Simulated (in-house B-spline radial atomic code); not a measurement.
Configurations of Md4+, with energies counted from [Rn] (5f5/2)6 (5f7/2)5. Computed with a radial B-spline atomic code at the basis-set limit: Dirac-Hartree-Fock, average of each configuration as written, Fermi nucleus of rms radius 5.89206 fm. Energies include first-order Breit, QED and recoil terms.

Occupations are held fixed; configurations that lie above the ionisation limit could autoionise.

```tsv
configuration	E - E(ref) (eV)	highest orbital	its <r> (bohr)
[Rn] (5f5/2)4 (5f7/2)7	4.8183	5f7/2	1
[Xe] 4f14 5d10 (5f5/2)3 (5f7/2)8 6s2 (6p1/2)2 (6p3/2)3 (7f7/2)1	63.425	7f7/2	6.613
[Xe] 4f14 5d10 (5f5/2)4 (5f7/2)7 6s2 (6p1/2)2 (6p3/2)3 (9d3/2)1	65.802	9d3/2	10.51
[Xe] 4f14 (5d3/2)3 (5d5/2)6 (5f5/2)6 (5f7/2)5 6s2 6p6 (9g7/2)1	214.19	9g7/2	22
```

Question: Order these further configurations by energy, lowest first.
A. [Rn] (5f5/2)3 (5f7/2)7 (8d5/2)1
B. [Xe] 4f14 (5d3/2)4 (5d5/2)5 (5f5/2)6 (5f7/2)5 6s2 6p6 (10d3/2)1
C. [Xe] 4f14 5d10 (5f5/2)3 (5f7/2)8 (5g9/2)1 6s2 (6p1/2)2 (6p3/2)3
D. [Rn] (5f5/2)5 (5f7/2)6
E. [Xe] 4f14 5d10 (5f5/2)4 (5f7/2)7 6s2 (6p1/2)2 (6p3/2)3 10s1

Answer: D (2.7587 eV), A (51.134 eV), C (62.894 eV), E (65.712 eV), B (192.67 eV).

Time and hardware: 10 timed runs behind this took 1.9 to 5.6 s of wall time each (median 2.6 s), on one thread (processor not recorded).
